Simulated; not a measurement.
Gas-phase electronic energies from the program, PBE0-D4/def2-TZVP geometries. CCSD(T)/CBS adds triple-zeta CCSD(T) − MP2 to the extrapolated MP2 energy (def2 sets, frozen cores). One conformer a species, not always the lowest.

`[SiH3]N[SiH]1CO1` → `C=N[SiH2][SiH2]O`  (isomerisation)

`[SiH3]N[SiH]1CO1`:

Z-matrix (Å, degrees):
```
Si
N 1 1.734
H 1 1.487 2 111.3
H 1 1.483 2 107.0 3 119.8
H 1 1.487 2 111.2 3 -120.3
Si 2 1.701 1 128.8 3 -119.8
H 2 1.012 1 116.0 3 62.7
O 6 1.648 2 119.6 1 -135.9
C 6 1.799 2 124.6 1 162.9
H 6 1.475 2 108.5 1 3.6
H 9 1.088 6 123.6 2 -159.7
H 9 1.089 6 122.1 2 4.5
```

`C=N[SiH2][SiH2]O`:

```xyz
12

C    -1.487    0.031   -1.760
N    -0.397   -0.254   -1.200
Si    0.614    0.870   -0.306
Si    0.752   -0.284    1.735
O     0.628   -1.875    1.310
H    -1.915    1.045   -1.795
H    -2.075   -0.749   -2.256
H     0.032    2.248   -0.253
H     1.921    0.927   -1.012
H     2.031   -0.077    2.463
H    -0.358    0.126    2.643
H     0.254   -2.007    0.432
```

```json
{"level": "MP2/def2-TZVPP", "ΔE (eV)": "0.39"}
{"level": "HF/def2-QZVPP", "ΔE (eV)": "0.14"}
```

Problem. What does CCSD(T)/CBS give? (An estimate is asked.)

Solution. The calculation gave: +0.28 eV. The listed levels differ from it by 0.11, -0.14 eV.

Largest T1 diagnostic among the species: 0.013.

In def2-TZVPP, CCSD(T) changes the Hartree–Fock value by +0.14 eV (the triples alone add −0.01 eV) and MP2 changes it by +0.27 eV. From PBE to PBE0 (25 % exact exchange), in def2-TZVPP and without D4, ΔE moves by +0.08 eV.

CCSD(T)/CBS has its own doubt, a few kJ/mol and more with outer-core shells, so smaller differences from it don't rank the levels.

Wall-clock times of runs on species here (12 atoms): PBE0-D4/def2-TZVPP single point (2 runs), 2.9 to 3.6 s each; MP2/def2-QZVPP single point (2 runs), 21 to 27 s each; PBE0-D4/def2-TZVP relaxation (2 runs), 43 to 84 s each; CCSD(T)/def2-TZVPP single point (2 runs), 2.6 to 3.3 min each; PBE0-D4/def2-TZVP vibrational analysis, 3 min. They ran on 4 threads of Arm Neoverse V1 or Arm Neoverse V2. The hosts were shared with other jobs. The program was a development build.
